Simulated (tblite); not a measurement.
Method: GFN2-xTB as coded in tblite; computed harmonic values from a numerical Hessian at the method's own geometry, unscaled. The method is semi-empirical: single wavenumbers can be off by several per cent or more. Modes of hydrogen on phosphorus and silicon can be 10 to 20 % off. One conformer each. Thermal functions are those of the rigid rotor and harmonic oscillator, without mixing of conformers.

Problem. Order these by their zero-point energy, highest first (kcal/mol).
A. `c1occ(c1)P(C)(=O)C`
B. `C#CC[P@](=O)(O)CC=C`
C. `C[C@@H]1[C@H](F)CCP[C@H]1C`
D. `COc1pcncc1C`
E. `C=CC/N=C\C(=C)[SiH3]`

Solution. C (122.7), E (91.1), A (85.8), B (83.3), D (80.7).

```json
{"SMILES": "C[C@@H]1[C@H](F)CCP[C@H]1C", "atoms": "23", "mass (u)": "148.08", "symmetry number": "1", "modes under 300 cm⁻¹": "7", "ZPE (kcal/mol)": "122.7", "S translation (cal/(mol K))": "38.9", "S rotation": "28.3", "S vibration": "15.6", "S": "82.8", "Cp": "29.0"}
{"SMILES": "C=CC/N=C\\C(=C)[SiH3]", "atoms": "19", "mass (u)": "125.07", "symmetry number": "1", "modes under 300 cm⁻¹": "7", "ZPE (kcal/mol)": "91.1", "S translation (cal/(mol K))": "38.4", "S rotation": "28.1", "S vibration": "24.4", "S": "90.9", "Cp": "29.8"}
{"SMILES": "CP(C)(=O)c1ccoc1", "atoms": "18", "mass (u)": "144.03", "symmetry number": "1", "modes under 300 cm⁻¹": "8", "ZPE (kcal/mol)": "85.8", "S translation (cal/(mol K))": "38.8", "S rotation": "28.2", "S vibration": "18.6", "S": "85.6", "Cp": "28.6"}
{"SMILES": "C#CC[P@](=O)(O)CC=C", "atoms": "18", "mass (u)": "144.03", "symmetry number": "1", "modes under 300 cm⁻¹": "10", "ZPE (kcal/mol)": "83.3", "S translation (cal/(mol K))": "38.8", "S rotation": "28.4", "S vibration": "25.4", "S": "92.7", "Cp": "32.8"}
{"SMILES": "COc1pcncc1C", "atoms": "17", "mass (u)": "141.03", "symmetry number": "1", "modes under 300 cm⁻¹": "7", "ZPE (kcal/mol)": "80.7", "S translation (cal/(mol K))": "38.8", "S rotation": "28.1", "S vibration": "14.9", "S": "81.7", "Cp": "26.7"}
```

Entropies and Cp are for 200 K and 1 bar.

Run times: 3 of the runs behind this (GFN2-xTB harmonic vibrations; inputs of 18 to 23 atoms) needed 1 to 1.7 s of wall time each, on one thread of various Arm Neoverse and Intel Xeon processors. The hosts were shared with other jobs.
